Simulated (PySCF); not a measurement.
Computed shifts of a molecule C₃H₆BN₃, HF/pcSseg-1 (PySCF), GIAO, gas phase, equivalent atoms averaged, in ppm (number of nuclei): ¹³C: 153.6 (1), 90.1 (1), 80.2 (1). ¹⁵N: 459.5 (1), 44.9 (1), 42.5 (1). ¹H: 7.75 (1), 3.80 (1), 2.26 (1), 2.11 (1), 1.89 (1), 1.80 (1). References: ¹³C against TMS (σ = 192.6 ppm); ¹⁵N against NH3 (σ = 267.3 ppm); ¹¹B against BF3 (σ = 102.7 ppm); ¹H against TMS (σ = 31.99 ppm), references at their B3LYP-D3(BJ)/def2-TZVP geometries, non-relativistic. Geometry: B3LYP-D3(BJ)/def2-SVP. Other conformers were not sampled.

### Question
Pick the molecule that these values belong to.
A) C#C/C=N/B(N)N
B) CB(N)/N=C\C#N
C) C=C=C1NB(N)N1
D) CNB1C=NC=N1

### Answer
A, C#C/C=N/B(N)N
